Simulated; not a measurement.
Reactions of CH₈F₂N₂Si₂ (`N[SiH2]C[Si](N)(F)F`).

Computed with an electronic-structure code on PBE0-D4/def2-TZVP structures; ΔE is electronic, products minus reactants. CBS: MP2 limit from def2 TZ/QZ plus the TZ coupled-cluster correction, frozen cores. This one scheme is used for every species, atoms too. Functionals use def2-TZVPP. No spin–orbit coupling; open shells (•) take unrestricted orbitals. Spin–orbit coupling would lower the free atoms: a little for C, F, Si. One conformer a species, not always the lowest.

```
                                                               reaction  CCSD(T)/CBS(def2) (kcal/mol)
                         `N[SiH2]C[Si](N)(F)F` → `N[SiH2]CF` + `N[Si]F`                         104.4
                         `N[SiH2]C[Si](N)(F)F` → `F[Si]F` + `NC[SiH2]N`                          81.7
                `N[SiH2]C[Si](N)(F)F` → C• + 2 F• + 8 H• + 2 N• + 2 Si•                        1366.0
               `N[SiH2]C[Si](N)(F)F` → `[CH2][Si](N)(F)F`• + `N[SiH2]`•                          95.6
              `N[SiH2]C[Si](N)(F)F` + H₂O → `N[Si](O)(F)F` + `C[SiH2]N`                             ?
`N[SiH2]C[Si](N)(F)F` + `N[SiH2]S` → `N[SiH2]S[Si](N)(F)F` + `C[SiH2]N`                             ?
```

Q: Fill in the missing values. (An estimate is asked.)

A: The calculation gave: `N[SiH2]C[Si](N)(F)F` + H₂O → `N[Si](O)(F)F` + `C[SiH2]N`: -21.0 kcal/mol; `N[SiH2]C[Si](N)(F)F` + `N[SiH2]S` → `N[SiH2]S[Si](N)(F)F` + `C[SiH2]N`: -12.0 kcal/mol.

Largest T1 diagnostic: 0.015, for `N[SiH2]`•.

Wall times of runs on species here (3 to 15 atoms): PBE0-D4/def2-TZVPP single point (12 runs), 0.2 to 2.9 s each on 2 to 4 threads, plus one NVIDIA H100 GPU for 2 of the runs; PBE0-D4/def2-TZVP vibrational analysis (9 runs), 0.8 s to 2.2 min each on 2 to 4 threads. They ran on various AMD EPYC and Arm Neoverse processors (where recorded). Some hosts and some GPUs were shared, and the program was a development build.
